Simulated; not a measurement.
Isolated molecules relaxed with PBE0-D4/def2-TZVP; ΔE leaves out vibrations. CCSD(T)/CBS adds triple-zeta CCSD(T) − MP2 to the extrapolated MP2 energy (def2 sets, frozen cores). This one scheme is used for every species. def2 core potentials past Kr. For Sn outer-core shells are correlated without core-valence functions, which leaves a few kJ/mol of doubt a bond. One conformer a species, not always the lowest.

`CC#[C][SnH3]` + `OC(F)(F)F` → `FC(F)(F)[O][SnH3]` + `C#CC`  (ligand exchange at the Sn–C bond)

```
             level  ΔE (kJ/mol)
   CCSD/def2-TZVPP        -15.7
CCSD(T)/def2-TZVPP        -14.8
     HF/def2-QZVPP        -25.2
     MP2/CBS(def2)        -22.0
```

Q: What does CCSD(T)/CBS give? (An estimate is asked.)

A: The calculation gave: -24.3 kJ/mol. The listed levels differ from it by 8.6, 9.5, -0.9, 2.3 kJ/mol.

Largest T1 diagnostic among the species: 0.013.

From PBE to PBE0 (25 % exact exchange), in def2-TZVPP and without D4, ΔE moves by +4.3 kJ/mol. In def2-TZVPP, CCSD(T) changes the Hartree–Fock value by +8.2 kJ/mol (the triples alone add +0.9 kJ/mol) and MP2 changes it by +10.5 kJ/mol.

CCSD(T)/CBS has its own doubt, a few kJ/mol and more with outer-core shells, so smaller differences from it don't rank the levels.

Wall times of runs on species here (6 to 10 atoms): PBE0-D4/def2-TZVPP single point (4 runs), 0.75 to 3.5 s each; CCSD(T)/def2-TZVPP single point (4 runs), 7 s to 6.6 min each. They ran on 2 to 4 threads of Arm Neoverse V1 (where recorded). Some hosts were shared, so the times are rough. The program was a development build.
